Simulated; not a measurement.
# Energy profile

The step: C₂H₇BO₂ ([CH3][O][B]([CH3])[OH]) → C₂H₅BO ([CH3][B]1[CH2][O]1) + H₂O (still joined by a long B–O bond); bonds formed: B1–C4, O2–H5; bonds broken: C4–H5; bonds weakened to dative contacts: B1–O2 (atoms numbered as in the saddle structure below).

```tsv
atom	x (Å)	y (Å)	z (Å)
B1	-0.0199	-0.1774	-0.2346
O2	1.4814	0.1783	-0.6709
O3	-0.1656	-1.4475	0.3085
C4	0.2156	-0.5163	1.3581
H5	1.2179	0.2545	0.4847
C6	-1.0933	0.7077	-0.9450
H7	1.9605	-0.6478	-0.8133
H8	1.0942	-0.8711	1.9024
H9	-0.5961	-0.2351	2.0264
H10	-1.2082	0.3787	-1.9837
H11	-2.0681	0.6120	-0.4624
H12	-0.8183	1.7640	-0.9702
```

Electronic energies by CCSD(T) at an estimated basis limit (MP2 extrapolated from triple and quadruple zeta, plus CCSD(T) − MP2 in triple zeta), on PBE0-D4/def2-TZVP structures; C2H7BO2, closed shell; no counterpoise correction. Program: an electronic-structure code. Basis: def2-TZVPP and def2-QZVPP. Cores are frozen in the correlated methods. Extrapolation: Hartree–Fock as exp(−7.88 √X), correlation as X^−2.97.

Give the profile in kcal/mol, counted from the start structure. (An estimate is asked for; the value comes from the calculation.)

By the calculation:
```tsv
point	kcal/mol
start structure	0.00
saddle	85.51
end structure	66.01
separated: C2H5BO (linked as [CH3][B]1[CH2][O]1; B1, O3, C4, C6, H8, H9, H10, H11, H12; singlet) + H2O (O2, H5, H7; singlet)	67.40
```

T1 diagnostic: at most 0.015.

For scale, one of the runs: CCSD(T)/def2-TZVPP, 253 basis functions, launched by `dft run in.yaml --threads 4 --pin off --events-out ev --progress --plain --max-ram 9574MiB`. The run took 2.5 min on 4 CPU threads of an Arm Neoverse V2 (shared host), with 6 GiB of host memory at its peak.
